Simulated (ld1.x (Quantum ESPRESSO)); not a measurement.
## Po: TM pseudisation with PBEsol, scalar-relativistic reference atom.

Input for ld1.x (Quantum ESPRESSO) 7.5:

```
&input
   title='Po', zed=84., rel=1, dft='PBESOL', iswitch=3,
   config='[Xe] 4f14 5d10 6s2 6p4',
   nld=3, rlderiv=2.50, eminld=-4.0, emaxld=5.0, deld=0.02
 /
 &inputp
   pseudotype=2, tm=.true., lloc=-2, rcloc=1.80,
   nlcc=.true., rcore=0.80,
   file_pseudopw='Po.UPF', file_wfcaegen='ae.wfc', file_wfcncgen='nc.wfc', file_beta='beta', file_chi='chi'
 /
3
6S  1  0   2.00   0.00  1.90  1.90  0.0
6P  2  1   4.00   0.00  2.30  2.30  0.0
5D  3  2  10.00   0.00  1.40  1.40  0.0
 &test
   configts(1)='5d10 6s2 6p4'
 /
```

Command:

```bash
ld1.x < Po.in > Po.out
```

The program printed (shortened: banner, matrices, multipoles, cross overlaps and the repeated all-electron block are left out):

```
Program LD1 v.7.5
     --------------------------- All-electron run ----------------------------

     Po
     scalar relativistic calculation

     atomic number is 84.00
     dft =PBESOL   lsd =0 sic =0 latt =0  beta=0.20 tr2=1.0E-14
     Exchange-correlation= PBESOL
                           (   1   4  10   8   0   0   0)
     mesh =1283 r(mesh) =  98.90732 a.u. xmin = -7.00 dx = 0.01250
     1 Ry =  13.60569312 eV, c = 137.03599908

     n l     nl                  e(Ry)          e(Ha)          e(eV)
     1 0     1S 1( 2.00)     -6854.4065     -3427.2033    -93258.9515
     2 0     2S 1( 2.00)     -1237.1071      -618.5535    -16831.6992
     2 1     2P 1( 6.00)     -1055.0605      -527.5303    -14354.8297
     3 0     3S 1( 2.00)      -300.2322      -150.1161     -4084.8668
     3 1     3P 1( 6.00)      -248.4267      -124.2134     -3380.0176
     4 0     4S 1( 2.00)       -69.7969       -34.8984      -949.6351
     4 1     4P 1( 6.00)       -52.8313       -26.4156      -718.8061
     3 2     3D 1(10.00)      -197.2666       -98.6333     -2683.9490
     5 0     5S 1( 2.00)       -12.6355        -6.3177      -171.9145
     5 1     5P 1( 6.00)        -7.8015        -3.9007      -106.1443
     4 2     4D 1(10.00)       -33.7162       -16.8581      -458.7321
     4 3     4F 1(14.00)       -12.7275        -6.3638      -173.1666
     5 2     5D 1(10.00)        -2.4405        -1.2202       -33.2042
     6 0     6S 1( 2.00)        -1.2474        -0.6237       -16.9719
     6 1     6P 1( 4.00)        -0.4152        -0.2076        -5.6491

     final scf error:  6.3E-15 reached in  26 iterations

     Etot =  -44373.799510 Ry,  -22186.899755 Ha, -603736.298829 eV

     Ekin =   50534.707000 Ry,   25267.353500 Ha,  687559.715509 eV
     Encl = -111090.755265 Ry,  -55545.377633 Ha,-1511466.724939 eV
     Eh   =   16976.250100 Ry,    8488.125050 Ha,  230973.649234 eV
     Exc  =    -794.001345 Ry,    -397.000672 Ha,  -10802.938633 eV

     normalization and overlap integrals

     s(1S/1S) =  1.000000  <r> =   0.0155  <r2> =    0.0003  r(max) =   0.0095
     s(2S/2S) =  1.000000  <r> =   0.0654  <r2> =    0.0051  r(max) =   0.0554
     s(2P/2P) =  1.000000  <r> =   0.0597  <r2> =    0.0044  r(max) =   0.0465
     s(3S/3S) =  1.000000  <r> =   0.1687  <r2> =    0.0326  r(max) =   0.1563
     s(3P/3P) =  1.000000  <r> =   0.1711  <r2> =    0.0340  r(max) =   0.1563
     s(4S/4S) =  1.000000  <r> =   0.3701  <r2> =    0.1545  r(max) =   0.3479
     s(4P/4P) =  1.000000  <r> =   0.3955  <r2> =    0.1777  r(max) =   0.3703
     s(3D/3D) =  1.000000  <r> =   0.1551  <r2> =    0.0282  r(max) =   0.1280
     s(5S/5S) =  1.000000  <r> =   0.8089  <r2> =    0.7325  r(max) =   0.7552
     s(5P/5P) =  1.000000  <r> =   0.9207  <r2> =    0.9545  r(max) =   0.8346
     s(4D/4D) =  1.000000  <r> =   0.4144  <r2> =    0.1980  r(max) =   0.3750
     s(4F/4F) =  1.000000  <r> =   0.4290  <r2> =    0.2191  r(max) =   0.3351
     s(5D/5D) =  1.000000  <r> =   1.1753  <r2> =    1.5928  r(max) =   0.9942
     s(6S/6S) =  1.000000  <r> =   2.0535  <r2> =    4.7643  r(max) =   1.7890
     s(6P/6P) =  1.000000  <r> =   2.8131  <r2> =    9.1292  r(max) =   2.2972

     ------------------------ End of All-electron run ------------------------

     --------------------- Generating NC pseudopotential ---------------------

      Generating local potential from pseudized AE potential:
      Matching radius rcloc =   1.8000
      Enforcing V''(0)=0 (lloc=-2)

      Local pseudo, rcloc= 1.812 Estimated cut-off energy=     9.87 Ry

      Computing core charge for nlcc:

       r > 0.80 : true rho core
       r < 0.80 : rho core = a sin(br)/r    a=  36.77  b=   3.04

      Integrated core pseudo-charge :  15.72

      Wfc   6S  rcut= 1.904  Using Troullier-Martins method

      Wfc   6P  rcut= 2.326  Using Troullier-Martins method

      Wfc   5D  rcut= 1.411  Using Troullier-Martins method

     ------------------- End of pseudopotential generation -------------------

     Computing logarithmic derivative in   2.49167
     Computing logarithmic derivative in   2.49167
     Computing the partial wave expansion
     R is outside the sphere for l=    0 j= 0.00
     R is outside the sphere for l=    1 j= 0.00
     R is outside the sphere for l=    2 j= 0.00

     ---------------------- Testing the pseudopotential ----------------------

     Po
     scalar relativistic calculation

     atomic number is 84.00   valence charge is 16.00
     dft =PBESOL   lsd =0 sic =0 latt =0  beta=0.20 tr2=1.0E-14
     mesh =1283 r(mesh) =  98.90732 xmin = -7.00 dx = 0.01250

     n l     nl             e AE (Ry)        e PS (Ry)    De AE-PS (Ry)
     3 2     5D   1(10.00)       -2.44046       -2.44049        0.00003
     1 0     6S   1( 2.00)       -1.24741       -1.24742        0.00001
     2 1     6P   1( 4.00)       -0.41520       -0.41520        0.00000

     eps = 1.2E-15  iter =  6

     Etot =  -44373.799510 Ry,  -22186.899755 Ha, -603736.298829 eV
     Etotps =  -202.411581 Ry,    -101.205790 Ha,   -2753.949854 eV

     Ekin =      87.999485 Ry,      43.999742 Ha,    1197.293987 eV
     Encl =    -326.830782 Ry,    -163.415391 Ha,   -4446.759327 eV
     Ehrt =     141.390078 Ry,      70.695039 Ha,    1923.710016 eV
     Ecxc =     -60.288512 Ry,     -30.144256 Ha,    -820.266989 eV
     (Ecc =     -35.793025 Ry,     -17.896513 Ha,    -486.988917 eV)
     Epseu=     -44.681850 Ry,     -22.340925 Ha,    -607.927541 eV

     ---------------------- End of pseudopotential test ----------------------
```

Generation and configuration tests took about 2.7 s on one core of a shared server CPU.
